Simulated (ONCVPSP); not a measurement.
# Logarithmic derivatives: thorium, ONCV

- Element: thorium
- Generator: ONCVPSP 4.0.1
- Type: optimised norm-conserving Vanderbilt (ONCV)
- Functional: PBE
- Relativity: scalar-relativistic
- Frozen core: [Xe] 4f14 5d10
- Valence charge: 12
- Reference configuration: 5f1 6s2 6p6 6d1 7s2
- Partial waves: 6s+7s: rc 2.80 bohr, ncon 3, nbas 7, qcut 5.1 1/bohr, 2 projectors; 6p: rc 3.05 bohr, ncon 5, nbas 8, qcut 4.2 1/bohr, 2 projectors, debl 3.9 Ha; 6d: rc 4.00 bohr, ncon 4, nbas 9, qcut 3.8 1/bohr, 1 projector; 5f: rc 1.60 bohr, ncon 4, nbas 8, qcut 12.9 1/bohr, 2 projectors, debl 0.5 Ha
- Local potential: polynomial inside 1.20 bohr (lpopt 5, dvloc0 0 Ha)
- Core correction: Teter function, fcfact 1.5, rcfact 1.7

The phase is arctan(r·R′/R) of the radial function R(r), unwrapped; energies in Ha, scanned from -3 to 5 Ha. A pole is an energy at which the radial function vanishes at the test radius. The pseudo phase is shifted by a multiple of π to meet the all-electron one at the reference energy, and phase errors are pseudo minus all-electron; the curves can meet again beyond the range given. Levels narrower than the energy grid can be missing from the lists of poles.

| channel | radius (bohr) | reference energy (Ha) | poles, all-electron | poles, pseudo | unbroken range about the reference energy with phases within 0.05 rad | phase error 1 Ha above the reference energy (rad) |
| --- | --- | --- | --- | --- | --- | --- |
| s | 2.83 | -0.15 | -1.52, 1.83 | -1.52, 1.77, 4.37 | below 2.6 | -0.002 |
| p | 3.10 | -0.79 | -0.66, 2.08 | -0.66, 0.19, 2.07 | below 0.0 | -2.791 |
| d | 4.06 | -0.09 | 0.08, 1.54, 3.87 | -0.47, 0.08, 1.56, 3.78 | -0.5 to 0.5 | +0.017 |
| f | 1.63 | -0.05 | 1.29 | 1.29 | the whole range | +0.000 |

Note: ghosts flagged at negative energy: s at -187.3 eV, d at -13.0 eV; GHOST(+) flagged for p at 4.8 eV. A true bound ghost makes a file unfit for plane-wave use.

Phases in the s channel:

```tsv
E (Ha)	all-electron	pseudo
-2.98	1.368	1.368
-2.76	1.353	1.353
-2.54	1.333	1.333
-2.32	1.303	1.303
-2.10	1.252	1.252
-1.88	1.112	1.112
-1.66	-0.810	-0.810
-1.44	-1.659	-1.659
-1.22	-1.776	-1.776
-1.00	-1.853	-1.853
-0.78	-1.938	-1.938
-0.56	-2.060	-2.061
-0.34	-2.281	-2.281
-0.12	-2.757	-2.757
0.10	-3.557	-3.558
0.32	-4.102	-4.103
0.54	-4.350	-4.352
0.76	-4.479	-4.481
0.98	-4.558	-4.561
1.20	-4.612	-4.616
1.42	-4.653	-4.658
1.64	-4.686	-4.693
1.86	-4.716	-4.725
2.08	-4.743	-4.757
2.30	-4.770	-4.793
2.52	-4.800	-4.840
2.74	-4.835	-4.913
2.96	-4.881	-5.076
3.18	-4.947	-5.792
3.40	-5.061	-7.321
3.62	-5.310	-7.634
3.84	-6.038	-7.739
4.06	-7.048	-7.797
4.28	-7.429	-7.839
4.50	-7.579	-7.874
4.72	-7.658	-7.910
4.94	-7.706	-7.952
```

Run time: the ONCVPSP run behind this needed 5.6 s of wall time on one thread (processor not recorded).
